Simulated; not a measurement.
Reactions of `C[CH](C)[GeH3]`.

Computed with an electronic-structure code on PBE0-D4/def2-TZVP structures; ΔE is electronic, products minus reactants. CCSD(T)/CBS adds triple-zeta CCSD(T) − MP2 to the extrapolated MP2 energy (def2 sets, frozen cores). This one scheme is used for every species, atoms too. Functionals use def2-TZVPP. No spin–orbit coupling; open shells (•) take unrestricted orbitals. Spin–orbit coupling would lower the free atoms: a little for C; clearly for Ge. def2 core potentials past Kr. Bonds to Ge, Hf, Se are less sure, by a few kJ/mol each and by 10 to 20 or more in all where they break to atoms, as the def2 sets lack core-valence functions. Scalar relativity is left out up to krypton. One conformer a species, not always the lowest.

```csv
reaction,PBE-D4 (eV),B2PLYP (eV),r2SCAN-D4 (eV)
`C[CH](C)[GeH3]` + `[AlH3]` → `C[CH]([AlH2])[GeH3]` + CH₄,-0.56,-0.52,-0.57
`C[CH](C)[GeH3]` + `[CH3][AlH][SH]` → `[CH3][AlH][S][GeH3]` + `CCC`,-0.74,-0.75,-0.76
`C[CH](C)[GeH3]` + `CBS` → `CB[S][GeH3]` + `CCC`,-0.66,-0.69,-0.68
`C[CH](C)[GeH3]` + `[GeH3][SeH]` → `[GeH3][Se][GeH3]` + `CCC`,-0.88,-0.90,-0.90
`C[CH](C)[GeH3]` → `C[CH]C`• + `[GeH3]`•,3.15,3.12,2.98
`C[CH](C)[GeH3]` → 3 C• + Ge• + 10 H•,51.73,50.82,51.42
`C[CH](C)[GeH3]` + `[OH][Hf]([F])([SH])[Cl]` → `C[S][Hf]([OH])([F])[Cl]` + `C[CH2][GeH3]`,0.18,0.19,0.20
`C[CH](C)[GeH3]` + `NC(=O)S` → `O=C(S)[NH][GeH3]` + `CCC`,-0.42,-0.53,-0.48
`C[CH](C)[GeH3]` → GeH₄ + `C=CC`,1.20,1.04,1.20
`C[CH](C)[GeH3]` + H₂ → `C[CH2][GeH3]` + CH₄,-0.71,-0.81,-0.74
```

**Question.** Give the CCSD(T)/CBS values in the same order. (Best estimate.)

**Answer.** Computed: -0.52, -0.70, -0.61, -0.84, 3.44, 51.48, 0.23, -0.46, 1.22, -0.70 eV.

Largest T1 diagnostic: 0.015, for `NC(=O)S`.

Wall-clock times of runs on species here (2 to 14 atoms): PBE-D4/def2-TZVPP single point (21 runs), 0.1 to 7 s each on 2 to 4 threads, plus one NVIDIA H100 GPU for one of the runs; PBE0-D4/def2-TZVP vibrational analysis (18 runs), 0.15 s to 12 min each on 2 to 4 threads. They ran on various AMD EPYC, Arm Neoverse and Intel Xeon processors (where recorded). Some hosts and some GPUs were shared with other jobs. The program was a development build.
